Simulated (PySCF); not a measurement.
**A fit for the $^{15}$N shielding**

GIAO PBE0/pcSseg-1 on GFN2-xTB geometries (PySCF 2.14, gas phase, non-relativistic):

| SMILES | IAO charge (e) of N | σ(N) (ppm) |
| --- | --- | --- |
| C=C(C)[C@@H]1CCN([SiH3])C1 | -0.534 | 247.0 |
| CC#C[C@H]1CCN([SiH3])C1 | -0.520 | 227.5 |
| FC(F)(F)[C@H]1CCN([SiH3])C1 | -0.514 | 230.1 |
| C#C[C@@H]1CCN([SiH3])C1 | -0.519 | 226.8 |
| C[S@@](=O)[C@H]1CCN([SiH3])C1 | -0.527 | 238.9 |
| CC(=S)[C@H]1CCN([SiH3])C1 | -0.511 | 224.9 |

(1) Fit σ(N) as a line in the IAO charge of N. How well does it hold?

(2) A further member, `CC(=O)[C@H]1CCN([SiH3])C1`, has x = -0.515. What does the line predict, and what does the calculation give?

Results:

(1) σ = -255.4 − 936.7 x, with x in e; correlation -0.92, rms deviation 3.1 ppm, largest 4.3 ppm at `CC#C[C@H]1CCN([SiH3])C1`. A charge says how many electrons sit at the atom, not how easily they circulate, so such a line holds only within like compounds.

(2) The line gives 227.0 ppm; the calculation 227.1 ppm, a difference of 0.1 ppm, within the usual scatter of the fit.

Run times: 7 timed runs behind this (PBE0/pcSseg-1 NMR shielding; inputs of 19 to 24 atoms) took 58 s to 3 min of wall time each (median 86 s), on one thread of various AMD EPYC, Arm Neoverse and Intel Xeon processors. The hosts were shared with other jobs.
